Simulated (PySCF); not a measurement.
# A series of octahedral complexes of Co(II)

All values are computed with PySCF: state-averaged CASSCF of the d shell with SC-NEVPT2, spin-free X2C, triple-zeta basis on the metal and double-zeta on the ligands, mean-field spin-orbit coupling; DFT geometries.

```json
{"complex": "[CoF6]4-", "point group": "D4h", "M–L / Å": "2.06–2.20", "L–M–L / ° (cis)": "90", "solvent": "water"}
{"complex": "[CoCl6]4-", "point group": "D4h", "M–L / Å": "2.53–2.61", "L–M–L / ° (cis)": "90", "solvent": "water"}
{"complex": "[Co(NCS)6]4-", "point group": "C2", "M–L / Å": "2.11–2.14", "L–M–L / ° (cis)": "90", "solvent": "water"}
{"complex": "[Co(H2O)6]2+", "point group": "C1", "M–L / Å": "2.08", "L–M–L / ° (cis)": "85–95", "solvent": "water"}
{"complex": "[Co(NCH)6]2+", "point group": "C1", "M–L / Å": "2.10", "L–M–L / ° (cis)": "90", "solvent": "water"}
{"complex": "[Co(NH3)6]2+", "point group": "S6", "M–L / Å": "2.18", "L–M–L / ° (cis)": "89–91", "solvent": "water"}
```

Q: What are the ground states and moments?

A: 
| complex | shell | ground state (NEVPT2) | total orbital splitting (CASSCF fit) / cm⁻¹ | μeff(300 K) / μB |
| --- | --- | --- | --- | --- |
| [CoF6]4- | d7 | 4A2g (from 4T1g) | 6881 | 5.38 |
| [CoCl6]4- | d7 | 4A2g (from 4T1g) | 4126 | 5.50 |
| [Co(NCS)6]4- | d7 | 4B (from 4T1g) | 8224 | 5.28 |
| [Co(H2O)6]2+ | d7 | 4T1g-like | 7617 | 5.07 |
| [Co(NCH)6]2+ | d7 | 4T1g-like | 8730 | 5.25 |
| [Co(NH3)6]2+ | d7 | 4Ag (from 4T1g) | 8712 | 5.25 |

In [CoCl6]4-, [Co(NCS)6]4-, [Co(NH3)6]2+ the next state lies within 300 cm⁻¹ of the lowest, inside the method's error, so which of them is lowest is undecided.

In [CoF6]4-, [CoCl6]4-, [Co(NCS)6]4-, [Co(H2O)6]2+, [Co(NCH)6]2+, [Co(NH3)6]2+ the symmetry is lower than cubic, so the total splitting isn't 10Dq alone: it holds the effect of the lower symmetry too.

Time and hardware: 6 timed runs behind this (inputs of 7 to 25 atoms) took 12 s to 2.6 min of wall time each (median 28 s), on one thread of Arm Neoverse V1 or Arm Neoverse V2. The hosts were shared with other jobs.
